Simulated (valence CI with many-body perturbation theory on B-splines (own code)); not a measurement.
Bk LXVII in brief

Method: relativistic CI+MBPT: three valence electrons over a frozen Dirac-Fock core [Ar] 3d10, a basis of 11 s, 11 p, 10 d, 8 f, 5 g, 2 h functions for each j, with the one-electron correlation potential Σ1 (screened to all orders), the two-electron term Σ2, the three-electron term Σ3, Breit, model QED; selected single and double excitations, second order for the rest, scaled by the run's own slope (own B-spline code, finite nucleus).

No measured spectrum was set against this ion. As an estimate, large intervals hold to a few tenths of a per cent, small ones and those within an open d or f shell to about a per cent.

Levels are named by their leading jj configuration (3d3/2^4 stands for four electrons in 3d with j = 3/2), which in mixed levels can hold well under half, so a name can repeat and another be missing.

Rates and lifetimes use the calculated energies. Strong lines usually hold to 10 to 20 %, long lifetimes can be off by a factor of two.

(1) What is the ground level?

(2) What is the ionisation energy?

(3) Where does the other parity begin?

(4) Name the longest-lived excited levels whose lifetime is computed, and their main decay.

(5) Among levels below 141.67 Ry, which E1 lines absorb most strongly from the ground level?

Answers

(1) (4s^2 4p1/2) J=1/2, composition 100 % 4s²4p ²P°, g = 0.651.

(2) 5037.5 eV; NIST lists 5040 ± 40 eV (theoretical).

(3) At (4s 4p1/2^2) J=1/2, 12.00 Ry.

(4) (4s 4p3/2 4d5/2) J=9/2 at 95.83 Ry lives 2.29 ns, mostly by M1 to (4s 4p1/2 4d5/2) J=7/2; (4s^2 4p3/2) J=3/2 at 31.06 Ry lives 1.02 ns, mostly by E1 to (4s 4p1/2^2) J=1/2.

(5) to (4s^2 4d3/2) J=3/2 at 1.849 nm, f = 1.03; to (4s 4p1/2 4p3/2) J=3/2 at 2.085 nm, f = 0.542; to (4s 4p1/2 4p3/2) J=1/2 at 2.076 nm, f = 0.472.

Time and hardware: the calculation behind this needed 83 s on one thread of Arm Neoverse V2. The host was shared, so the time is rough.
